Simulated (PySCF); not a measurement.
1-bromo-3-fluoropropa-1,2-diene (C₃H₂BrF), SMILES C(=C=CF)Br. Heavy atoms are numbered as in [F:1][CH:2]=[C:3]=[CH:4][Br:5]. Hydrogens are named by the atom that carries them.

The structure is a stationary point at ωB97X-D3(BJ)/def2-SVP.

These are PBE/def2-TZVP (PySCF) values and carry that method's errors.

Atomic charges (e), one atom of each kind:

```json
[
 {"atom": "F1", "meta-Löwdin": "…", "Mulliken": "-0.14", "IAO": "-0.24", "Löwdin": "0.20"},
 {"atom": "C2 (CH)", "meta-Löwdin": "…", "Mulliken": "0.03", "IAO": "0.12", "Löwdin": "-0.29"},
 {"atom": "C3", "meta-Löwdin": "…", "Mulliken": "-0.01", "IAO": "-0.06", "Löwdin": "-0.12"},
 {"atom": "C4 (CH)", "meta-Löwdin": "-0.15", "Mulliken": "-0.15", "IAO": "-0.22", "Löwdin": "-0.41"},
 {"atom": "Br5", "meta-Löwdin": "0.01", "Mulliken": "-0.02", "IAO": "0.05", "Löwdin": "0.34"},
 {"atom": "H on C2", "meta-Löwdin": "0.14", "Mulliken": "0.13", "IAO": "0.17", "Löwdin": "0.14"},
 {"atom": "H on C4", "meta-Löwdin": "0.16", "Mulliken": "0.16", "IAO": "0.19", "Löwdin": "0.15"}
]
```

### Question
Some entries are withheld; supply them. (The exact figures need the calculation; the answer reports its results.)

### Answer

- F1, meta-Löwdin: -0.23
- C2 (CH), meta-Löwdin: 0.14
- C3, meta-Löwdin: -0.07

### Question
Give the Mayer and Wiberg (Löwdin basis) orders of the bonds. (Estimate from the structure and the level; the computed values follow.)

### Answer

| bond | Mayer | Wiberg |
|---|---|---|
| F1–C2 | 1.15 | 1.78 |
| C2–C3 | 1.80 | 2.04 |
| C3–C4 | 1.93 | 2.12 |
| C4–Br5 | 1.14 | 1.64 |
